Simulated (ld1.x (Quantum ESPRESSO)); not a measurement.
# O: RRKJ pseudisation with LDA (PZ), scalar-relativistic reference atom.

```
Element                 : O
Generator               : ld1.x (Quantum ESPRESSO) 7.5
Type                    : norm-conserving RRKJ (Kleinman–Bylander form)
Functional              : LDA (PZ)
Relativity              : scalar-relativistic
Frozen core             : [He]
Valence charge          : 6
Reference configuration : 2s2 2p4
Partial waves           : 2p (bound): rc 1.65 bohr; 3d channel at 3.95 Ry: rc 1.25 bohr; 2s (bound): rc 0.80 bohr
Local potential         : the s channel
Core correction         : Bessel-smoothed model core, default radius (core density twice the valence density)
```

Q: Does the generator finish with these settings?

A: Yes, a potential is produced and its reference levels are reproduced.

Q: Estimate the cutoffs (Ry, on a coarse ladder) from which the occupation-weighted sum of valence levels, in a spherical-Bessel basis at the reference potential, stays within 10 and 1 mRy of its value at 400 Ry.

A: 80 Ry and 200 Ry.

Q: What does a ghost test show?

A: No extra level below or beside the all-electron valence levels (p, d, s, f tested).

Q: Which valence shell sets the plane-wave cutoff?

A: 2s: its level needs 180 Ry to come within 1 mRy, against 50 Ry for 2p.

Q: Tests: 2s2 2p3; 2s2 2p2; 2s2 2p1; 2s2 2p4.3; 2s1 2p4; 2s2 2p0; 2s0 2p6. Which has the largest error in its energy relative to the reference configuration, and how large is it?

A: 2s2 2p0, with +4034 meV (all-electron minus pseudo) on +181.21 eV.

Timing: the run behind this took 1 s on one thread (processor not recorded).
